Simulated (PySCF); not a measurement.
Heavy-atom effects in SnH2Me(SiH3) (SMILES [H][Sn]([H])([CH3])[SiH3])

Geometry:
```csv
atom,x (Å),y (Å),z (Å)
Sn1,0.768,0.142,0.534
H2,0.793,0.149,2.254
H3,2.397,0.143,-0.018
C4,-0.215,1.929,-0.164
H5,0.304,2.815,0.227
H6,-1.257,1.946,0.183
H7,-0.202,1.962,-1.262
Si8,-0.436,-1.971,-0.302
H9,-1.822,-2.034,0.257
H10,0.300,-3.204,0.116
H11,-0.533,-1.963,-1.795
```

Level of theory for the GIAO shieldings: PBE0/pcSseg-1 (x2c-TZVPall-2c with s functions decontracted on Sn, pcSseg-1 with s functions decontracted on Si), gas phase, Gaussian nuclear model, structure from PBE0-D3(BJ)/def2-SVP (PySCF integrals, density fitting).

Equivalent atoms are averaged.

Isotropic shieldings, spin-free X2C:
```tsv
atoms	σ (ppm)
Sn1	2925
Si8	463.0
C4	195.8
H2/H3	26.86
H5/H6/H7	31.00
H9/H10/H11	27.66
```

Task: Give the shieldings of the two-component calculation and the changes.

Result: 
| atoms | place against the nearest atom past Zn | spin change | σ, full (ppm) |
| --- | --- | --- | --- |
| Sn1 | itself | +825 | 3750 |
| Si8 | bonded | +19.3 | 482.3 |
| C4 | bonded | +3.7 | 199.5 |
| H2/H3 | bonded | +0.30 | 27.16 |
| H5/H6/H7 | 2 bonds away | -0.19 | 30.81 |
| H9/H10/H11 | 2 bonds away | -0.13 | 27.53 |

Spin change: spin–orbit X2C less spin-free X2C; at a heavy nucleus it also holds the spin-dependent field terms, which shield all compounds of the element alike (a few ppm at F already). Among H and C the largest spin change is at C4 (bonded): shielded by 3.7 ppm, so its chemical shift falls against a spin-free estimate.

Task: How much does spin–orbit coupling lower the total energy, and what happens to the HOMO–LUMO gap?

Result: With screened-nuclear spin–orbit coupling the energy falls by 22.5 eV, nearly all of it in the cores of the heavy atoms; the gap goes from 7.88 to 7.86 eV.

Of two timed runs behind this (inputs of 11 atoms), the shorter took 29 s of wall time and the longer 84 s, on one thread of Intel Xeon Platinum 8488C. The hosts were shared, so the times are rough.
